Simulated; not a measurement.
Computed with PBE-D3(BJ)/def2-SVP run with an electronic-structure code. Isolated molecules, 0 K electronic values unless said otherwise.

Reference species: (HSiO1.5)4 cage, tetrahedron (neutral, multiplicity 1).

```yaml
LUMO: -0.21 eV
vertical ionisation energy (Delta-SCF): 10.48 eV
HOMO–LUMO gap: 7.44 eV
```

After one change: the LUMO goes up by 0.08 eV; the vertical ionisation energy (Delta-SCF) falls by 1.67 eV; the HOMO–LUMO gap falls by 0.15 eV.

Problem. Which change was made? The new species is one of these.
(A) (HSiO1.5)8 cage, 4-membered prism
(B) (HSiO1.5)6 cage, 3-membered prism
(C) (HSiO1.5)20 cage, dodecahedron
(D) (HSiO1.5)10 cage, 5-membered prism

Solution. C, (HSiO1.5)20 cage, dodecahedron
